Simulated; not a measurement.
`C=C[SiH2]BF` → `B[Si@@H]1C[C@H]1F`  (isomerisation)

Program: an electronic-structure code. Geometries: PBE0-D4/def2-TZVP. ΔE: electronic, gas phase. CBS: MP2 limit from def2 TZ/QZ plus the TZ coupled-cluster correction, frozen cores. DFT in def2-TZVPP. B3LYP here is the variant with VWN-RPA as its local correlation; programs differ in this. Each species was taken in one conformer, which may not be the lowest.

(1) Is it downhill or uphill in electronic energy at CCSD(T)/CBS, and by how much? (Best estimate.)

(2) What do these levels give: PBE-D4, PBE0-D4, B3LYP-D4, ωB97M-V, PBE, r2SCAN, B3LYP, HF/def2-TZVPP, SCS-MP2/def2-TZVPP, CCSD/def2-TZVPP, MP2/CBS(def2), CCSD/CBS(def2)? (An estimate is asked.)

Largest T1 diagnostic among the species: 0.017.

Results:

(1) The program gave: Uphill: ΔE = +60.3 kcal/mol.

(2) The program gave: PBE-D4 50.6, PBE0-D4 53.3, B3LYP-D4 59.1, ωB97M-V 57.9, PBE 50.6, r2SCAN 53.2, B3LYP 59.0, HF/def2-TZVPP 70.1, SCS-MP2/def2-TZVPP 62.1, CCSD/def2-TZVPP 61.9, MP2/CBS(def2) 59.8, CCSD/CBS(def2) 61.7 kcal/mol.

In def2-TZVPP, CCSD(T) changes the Hartree–Fock value by −9.7 kcal/mol (the triples alone add −1.4 kcal/mol) and MP2 changes it by −10.2 kcal/mol. From PBE to PBE0 (25 % exact exchange), in def2-TZVPP and without D4, ΔE moves by +2.7 kcal/mol.

Wall-clock times of runs on species here (11 atoms): PBE-D4/def2-TZVPP single point (2 runs), 2.4 to 2.6 s each; B3LYP-D4/def2-TZVPP single point (2 runs), 4.3 to 4.5 s each; PBE0-D4/def2-TZVP relaxation (2 runs), 26 to 36 s each; PBE0-D4/def2-TZVP vibrational analysis, 2.3 min. They ran on 4 threads of Arm Neoverse V1. The hosts were shared with other jobs. The program was a development build.
